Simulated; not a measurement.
A set of 12 reactions (ligand exchange), with CCSD(T)/CBS values in kJ/mol:

```tsv
reaction	ΔE
`[AlH2][SiH2][O][AlH][SiH3]` + NH₃ → `N[SiH2][AlH2]` + `[OH][AlH][SiH3]`	115.3
`C[SiH2][Si](F)(F)F` + `N[PH][AlH2]` → `C[SiH2]N[PH][AlH2]` + `F[SiH](F)F`	-68.5
`[F][SnH]([F])[SiH3]` + `[OH][In]([Cl])[O][SiH3]` → `[SiH3][O][In]([Cl])[O][SiH3]` + `[F][SnH2][F]`	-65.0
`O[SiH](O)N[SiH](F)F` + `CNC` → `CN(C)[SiH](O)O` + `N[SiH](F)F`	7.9
`BN([SiH2]C)[SiH](C)C` + CH₃OH → `CO[SiH2]C` + `BN[SiH](C)C`	-42.3
`[NH2][Cd][Cl]` + H₂S → `[NH2][Cd][SH]` + HCl	31.0
`CC(Cl)[SiH2]N` + `N[SiH](O)F` → `N[SiH2]O[SiH](N)F` + `CCCl`	-131.7
`COBF` + HBr → `COBBr` + H–F	59.4
`OC[SiH2]O` + `O[Si](F)(Cl)Cl` → `O[SiH2]O[Si](F)(Cl)Cl` + CH₃OH	-147.0
`[Cl][GeH2][SiH2]Br` + H₂Se → `[Cl][GeH2][SeH]` + `[SiH3]Br`	-40.5
`OC(O)=NP` + `OB(F)F` → `FB(F)OP` + `N=C(O)O`	15.8
`FBC[CH2][AlH2]` + CH₃OH → `COBF` + `C[CH2][AlH2]`	-147.3
```

Program: an electronic-structure code. Geometries: PBE0-D4/def2-TZVP. ΔE: electronic, gas phase. CCSD(T)/CBS adds triple-zeta CCSD(T) − MP2 to the extrapolated MP2 energy (def2 sets, frozen cores). This one scheme is used for every species. Functionals use def2-TZVPP. B3LYP here is the variant with VWN-RPA as its local correlation; programs differ in this. def2 core potentials past Kr. For Br, Cd, Ge, In, Se, Sn outer-core shells are correlated without core-valence functions, which leaves a few kJ/mol of doubt a bond. Scalar relativity is left out up to krypton. One conformer a species, not always the lowest. Close contacts that the SMILES don't draw, and that count in the energies: H···Al 1.82 Å in `[AlH2][SiH2][O][AlH][SiH3]`.

(1) Give the mean, mean absolute and largest difference (level minus CCSD(T)/CBS, kJ/mol) for: PBE-D4, B3LYP-D4, ωB97M-V, B2PLYP, PBE, r2SCAN, PBE0, B3LYP, HF/def2-TZVPP, CCSD/def2-TZVPP, HF/def2-QZVPP, HF/CBS(def2), MP2/CBS(def2), CCSD/CBS(def2). (An estimate is asked.)

The largest T1 diagnostic in the set is 0.015, for `[OH][In]([Cl])[O][SiH3]` (customary mark 0.02).

CCSD(T)/CBS is a level of theory with its own doubt, and the functionals carry their triple-zeta basis error, so these figures describe this set and don't rank the functionals.

Answers

(1) The calculation gave: 
```
          level   mean  mean absolute  largest
         PBE-D4    9.5           10.6     25.8
       B3LYP-D4   -0.6            4.5     11.5
        ωB97M-V    0.9            2.7     10.2
         B2PLYP   -3.3            5.7    -19.2
            PBE    8.0           10.0     27.6
         r2SCAN    3.8            5.4     13.1
           PBE0    5.0            6.2     19.4
          B3LYP   -3.0            9.4    -31.2
  HF/def2-TZVPP  -13.9           22.4    -58.2
CCSD/def2-TZVPP   -2.9            4.8    -12.3
  HF/def2-QZVPP  -14.4           23.3    -57.2
   HF/CBS(def2)  -14.5           23.4    -57.1
  MP2/CBS(def2)   -1.9            3.8    -10.1
 CCSD/CBS(def2)   -2.0            3.2     -9.9
```

Wall times of runs on species here (2 to 21 atoms): PBE-D4/def2-TZVPP single point (45 runs), 0.2 to 17 s each on 2 to 4 threads, plus one NVIDIA H100 GPU for 5 of the runs; B3LYP-D4/def2-TZVPP single point (45 runs), 0.25 to 25 s each on 2 to 4 threads, plus one NVIDIA H100 GPU for 5 of the runs; CCSD(T)/def2-QZVPP single point (13 runs), 0.75 to 89 s each on 2 to 4 threads, plus one NVIDIA H100 GPU for 4 of the runs; wB97M-V/def2-TZVPP single point (45 runs), 0.55 to 50 s each on 2 to 4 threads, plus one NVIDIA H100 GPU for 5 of the runs; PBE0-D4/def2-TZVP relaxation (45 runs), 0.6 s to 3.7 min each on 2 to 4 threads, plus one NVIDIA H100 GPU for 6 of the runs; PBE0-D4/def2-TZVP vibrational analysis (37 runs), 1.2 s to 5 min each on 2 to 4 threads. They ran on various AMD EPYC, Arm Neoverse and Intel Xeon processors (where recorded). Some hosts and some GPUs were shared, and the program was a development build.
